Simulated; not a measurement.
Isomers

Structures of C₂H₄BCl, singlet, relaxed at PBE0-D4/def2-TZVP (vibrations not checked; lower isomers may exist, and structures with a doubtful reference or unclear bonds are left out). Basis: def2-TZVPP; cores frozen in the correlated methods. B3LYP uses VWN-RPA correlation.

(1) Rank them by CCSD(T) energy, lowest first, and give each one's height above the lowest. Links in brackets join atoms within 1.22 times the sum of their covalent radii (1.1 for two metals). (To be estimated.)
A.
C₂H₄BCl ([CH3][CH][B][Cl])
```
8
angstrom
C 0.5043 0.8015 0.2118
C -0.2673 -0.4874 0.2032
B -1.1117 -0.9913 -0.7656
Cl -2.1469 -1.6359 -1.9251
H 0.3398 1.3830 -0.6965
H 0.2167 1.4292 1.0608
H 1.5800 0.6180 0.2945
H -0.1536 -1.1256 1.0810
```
B.
C₂H₄BCl ([CH2][CH][BH][Cl])
```
8
angstrom
Cl -2.2780 1.9220 -0.0447
B -1.3140 0.5224 -0.4617
C -0.1742 0.0523 0.4458
C 0.5489 -1.0196 0.1058
H -1.5855 -0.0422 -1.4778
H 0.0628 0.5759 1.3693
H 0.3388 -1.5654 -0.8096
H 1.3674 -1.3933 0.7144
```
C.
C₂H₄BCl ([Cl][CH]1[BH][CH2]1)
```
8
angstrom
Cl -1.0074 1.8274 -0.9873
C 0.0282 0.4905 -0.4879
B 0.7227 0.6398 0.8643
C -0.4070 -0.3674 0.7029
H 0.4411 -0.0377 -1.3383
H 1.4462 1.2714 1.5539
H -1.3556 -0.1646 1.1957
H -0.2228 -1.4301 0.5717
```
D.
C₂H₄BCl ([Cl][B]1[CH2][CH2]1)
```
8
angstrom
C -0.0176 0.6547 0.0151
C -0.0224 -0.7365 0.7244
B -0.9152 -0.4643 -0.4667
Cl -2.1004 -1.0254 -1.5745
H 0.8762 0.9214 -0.5422
H -0.4318 1.4925 0.5691
H -0.4398 -0.7779 1.7266
H 0.8683 -1.3490 0.6157
```

(2) Do PBE-D4, r2SCAN-D4, PBE0-D4, B3LYP-D4, wB97M-V, HF, MP2 give the same order? (Judge from chemistry; the calculation decides.)

No T1 diagnostic of these runs exceeds 0.012.

For scale, one of the runs: CCSD(T)/def2-TZVPP, 191 basis functions, launched by `dft run in.yaml --threads 2 --pin off --events-out ev --progress --plain --max-ram 4352MiB`. Hardware: 2 CPU threads of an Arm Neoverse V1, shared host. Wall time 54 s; peak host memory 2.1 GiB.

## Answers

(1) The calculation gives: B (0.0 kJ/mol), D (69.7 kJ/mol), A (102.9 kJ/mol), C (227.7 kJ/mol). Heights count from the lowest.

(2) The calculation gives: All do.
